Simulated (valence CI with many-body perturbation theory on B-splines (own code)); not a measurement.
**Bh4+: calculated level list**

Calculated by valence CI with perturbative core correlation (CI+MBPT): three valence electrons over a frozen Dirac-Fock core [Rn] 5f14, a basis of 7 s, 7 p, 8 d, 6 f, 4 g, 1 h functions for each j, with the one-electron correlation potential Σ1, the two-electron term Σ2, the three-electron term Σ3, Breit, model QED; selected CI, second order for the rest, scaled by the run's own slope (own B-spline code, finite nucleus).

No measured levels were compared; by estimate terms of the open shell hold to 2 to 4 % of their energy, and close levels can change places; different configurations can be misplaced against each other by 1,000 to 8,000 cm⁻¹. Only levels of the ground parity were solved; by the run's estimate the other parity begins above the list, which can be wrong where configurations are misplaced.

Levels 1 to 31 of 31, with energies above the lowest level, (6d3/2^3) J=3/2. "Leading %" is the weight of the configuration and term that name the level; weights of strongly mixed levels are sums over their largest components and can fall short, so below about 35 % the name and the second component can differ from the true leading terms, or belong to a minority configuration. In the jj column 3d3/2^4 stands for four electrons in 3d with j = 3/2. Lifetimes count E1, E2, E3, M1 and M2 decay at the calculated energies, and are blank where another channel may lead or the interval is too uncertain; long ones can be off by a factor of two.

```csv
No.,Configuration,Term,J,E (eV),Leading %,g,Lifetime,Leading jj
1,6d3,4F,3/2,0.0000,60,0.621,,6d3/2^3 (89 %)
2,6d3,4F,5/2,1.491,88,1.049,19.5 ms,6d3/2^2 6d5/2 (95 %)
3,6d3,2P,3/2,1.971,33,1.158,23.2 ms,6d3/2^2 6d5/2 (86 %)
4,6d3,4F,7/2,2.213,58,1.110,221 ms,6d3/2^2 6d5/2 (80 %)
5,6d3,2P,1/2,2.269,49,1.532,61.9 ms,6d3/2^2 6d5/2 (91 %)
6,6d3,2G,9/2,2.448,44,1.105,13.1 s,6d3/2^2 6d5/2 (90 %)
7,6d2.7s,4F,3/2,2.795,80,0.537,138 ms,6d3/2^2 7s (85 %)
8,6d2.7s,4F,5/2,3.057,48,1.054,149 ms,6d3/2^2 7s (78 %)
9,6d3,2G,7/2,3.784,53,1.039,8.38 ms,6d3/2 6d5/2^2 (86 %)
10,6d3,4P,5/2,3.925,65,1.419,32.5 ms,6d3/2^2 6d5/2 (51 %)
11,6d3,4P,1/2,4.089,54,1.863,15.9 ms,6d3/2 6d5/2^2 (77 %)
12,6d3,4F,9/2,4.122,51,1.128,13.9 ms,6d3/2 6d5/2^2 (84 %)
13,6d3,4P,3/2,4.300,43,1.152,7.07 ms,6d3/2 6d5/2^2 (80 %)
14,6d2.7s,4F,7/2,4.738,81,1.214,15.2 ms,6d3/2 6d5/2 7s (88 %)
15,6d2.7s,4F,5/2,4.856,31,1.172,,6d3/2 6d5/2 7s (51 %)
16,6d2.7s,4P,1/2,4.927,81,2.473,19.8 ms,6d3/2^2 7s (60 %)
17,6d3,2F,5/2,4.980,33,1.051,,6d3/2 6d5/2^2 (46 %)
18,6d3,2H,11/2,5.016,99,1.091,28.3 ms,6d3/2 6d5/2^2 (99 %)
19,6d3,2F,7/2,5.402,63,1.126,26.5 ms,6d3/2 6d5/2^2 (61 %)
20,6d3,2P,3/2,5.549,24,1.313,18.7 ms,6d3/2 6d5/2 7s (34 %)
21,6d2.7s,4F,9/2,5.649,48,1.221,28.3 ms,6d3/2 6d5/2 7s (61 %)
22,6d2.7s,4P,3/2,5.978,69,1.511,12.2 ms,6d3/2 6d5/2 7s (67 %)
23,6d2.7s,4P,5/2,6.073,48,1.373,12.2 ms,6d3/2 6d5/2 7s (53 %)
24,6d3,2G,9/2,6.350,38,1.191,7.03 ms,6d5/2^3 (61 %)
25,6d2.7s,2F,5/2,6.589,49,1.007,6.83 ms,6d3/2 6d5/2 7s (48 %)
26,6d2.7s,2D,3/2,6.779,32,0.892,6.91 ms,6d3/2 6d5/2 7s (45 %)
27,6d2.7s,2G,7/2,7.292,63,0.963,18.6 ms,6d3/2 6d5/2 7s (77 %)
28,6d3,2D,3/2,7.547,46,0.891,5.54 ms,6d5/2^3 (30 %)
29,6d2.7s,4P,5/2,7.704,27,1.267,7.06 ms,6d5/2^2 7s (43 %)
30,6d2.7s,2G,9/2,8.031,70,1.152,6.57 ms,6d5/2^2 7s (57 %)
31,6d2.7s,2P,1/2,8.242,64,0.951,6.39 ms,6d3/2 6d5/2 7s (65 %)
```

Where two levels of one J and parity lie close, their mixing, g and order are uncertain.

The ionisation energy to 6d2 3F_2 of the next ion comes out as 49.324 eV (NIST: 49 ± 0.5 eV (semi-empirical)). All 31 levels together are meant to be complete up to 8.582 eV.

Time and hardware: the calculation behind this took 97 s of wall time on one thread of Arm Neoverse V1. The host was shared with other jobs, which can slow a run.
